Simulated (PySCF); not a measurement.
Isomers of C7H5FO.

All values: PBE0/pcSseg-1 (PySCF) at GFN2-xTB geometries, gas phase, one conformer each.

Problem. Rank by LUMO energy, lowest first.
A. `[O:1]=[CH:2][c:3]1[cH:4][cH:5][cH:6][cH:7][c:8]1[F:9]` with O1–C2–C3–C4 0°
B. `[CH:1]#[C:2]/[CH:3]=[C:4](/[CH3:5])[C:6]([F:7])=[C:8]=[O:9]` with C3–C4–C6–F7 180°
C. `[O:1]=[CH:2][c:3]1[cH:4][cH:5][c:6]([F:7])[cH:8][cH:9]1` with O1–C2–C3–C4 0°

Solution. B (-2.27 eV), A (-2.08 eV), C (-1.95 eV).

All values together:

```csv
SMILES,μ (D),HOMO (eV),LUMO (eV),lowest IAO charge (e),highest IAO charge (e),lowest Hirshfeld charge (e),highest Hirshfeld charge (e)
O=Cc1cccc(F)c1,1.99,-7.72,-2.14,-0.389 (O),+0.297 (C),-0.218 (O),+0.122 (C)
O=C(F)c1ccccc1,4.09,-8.08,-2.01,-0.391 (O),+0.603 (C),-0.225 (O),+0.229 (C)
O=Cc1ccccc1F,3.49,-7.66,-2.08,-0.394 (O),+0.307 (C),-0.222 (O),+0.115 (C)
O=Cc1ccc(F)cc1,2.26,-7.69,-1.95,-0.398 (O),+0.316 (C),-0.225 (O),+0.117 (C)
C#C/C=C(/C)C(F)=C=O,1.35,-6.20,-2.27,-0.420 (C),+0.429 (C),-0.116 (O),+0.198 (C)
```

Conformers: `[O:1]=[CH:2][c:3]1[cH:4][cH:5][cH:6][c:7]([F:8])[cH:9]1` with O1–C2–C3–C4 0°; `[O:1]=[C:2]([F:3])[c:4]1[cH:5][cH:6][cH:7][cH:8][cH:9]1` with O1–C2–C4–C5 180°; `[O:1]=[CH:2][c:3]1[cH:4][cH:5][cH:6][cH:7][c:8]1[F:9]` with O1–C2–C3–C4 0°; `[O:1]=[CH:2][c:3]1[cH:4][cH:5][c:6]([F:7])[cH:8][cH:9]1` with O1–C2–C3–C4 0°; `[CH:1]#[C:2]/[CH:3]=[C:4](/[CH3:5])[C:6]([F:7])=[C:8]=[O:9]` with C3–C4–C6–F7 180°.

Run times: 5 timed runs behind this (PBE0/pcSseg-1 NMR shielding; inputs of 14 atoms) needed 22 to 32 s of wall time each (median 26 s), on one thread of Arm Neoverse V1 (where recorded). Some hosts were shared, so the times are rough.
